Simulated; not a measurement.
Reactions of CH6B2O, SMILES `CBBO`.

Computed with an electronic-structure code on PBE0-D4/def2-TZVP structures; ΔE is electronic, products minus reactants. CBS: MP2 limit from def2 TZ/QZ plus the TZ coupled-cluster correction, frozen cores. This one scheme is used for every species. DFT in def2-TZVPP. For Ge, Mg outer-core shells are correlated without core-valence functions, which leaves a few kJ/mol of doubt a bond. Scalar relativity is left out up to krypton. One conformer a species, not always the lowest.

```
                                                  reaction  PBE-D4 (kcal/mol)  B2PLYP (kcal/mol)  PBE0-D4 (kcal/mol)
                         `CBBO` + `BNC` → `BN(C)BC` + `BO`              -26.5              -29.8               -27.9
                           `CBBO` + `OCF` → `OBOCF` + `BC`              -34.6              -39.2               -36.2
                           `CBBO` + `OCS` → `OBSCO` + `BC`              -26.7              -27.6               -27.0
                   `CBBO` + `OC1CC1` → `CC1(O)CC1` + `BBO`                8.1                6.9                 7.4
              `CBBO` + `[SH][GeH3]` → `CB[S][GeH3]` + `BO`              -29.5              -30.4               -29.7
`CBBO` + `[SiH3][O][Mg][SH]` → `C[S][Mg][O][SiH3]` + `BBO`               18.7               18.0                18.7
                 `CBBO` + dimethylamine → `CBN(C)C` + `BO`              -41.8              -43.7               -42.1
                   `CBBO` + `C=C(N)S` → `C=C(N)SBO` + `BC`              -28.5              -29.0               -28.8
                               `CBBO` + CH₄ → `CBBC` + H₂O               29.5               31.5                29.2
                              `CBBO` + HCl → `CBCl` + `BO`              -30.3              -32.8               -30.8
```

Task: Give the CCSD(T)/CBS values in the same order. (Estimate.)

Result: the program gave: -30.6, -38.1, -27.3, 5.9, -30.7, 18.0, -44.0, -29.6, 29.4, -31.8 kcal/mol.

Largest T1 diagnostic: 0.014, for `BO`.

Wall-clock times of runs on species here (2 to 15 atoms): PBE-D4/def2-TZVPP single point (25 runs), 0.25 to 5.5 s each on 2 to 4 threads; PBE0-D4/def2-TZVPP single point (25 runs), 0.2 to 6 s each on 2 to 4 threads; CCSD(T)/def2-TZVPP single point (25 runs), 0.25 s to 7 min each on 2 to 4 threads, plus one NVIDIA H100 GPU for 2 of the runs; PBE0-D4/def2-TZVP vibrational analysis (20 runs), 0.8 s to 2.8 min each on 2 to 4 threads, plus one NVIDIA H100 GPU for 2 of the runs. They ran on various AMD EPYC, Arm Neoverse and Intel Xeon processors (where recorded). Some hosts and some GPUs were shared with other jobs. The program was a development build.
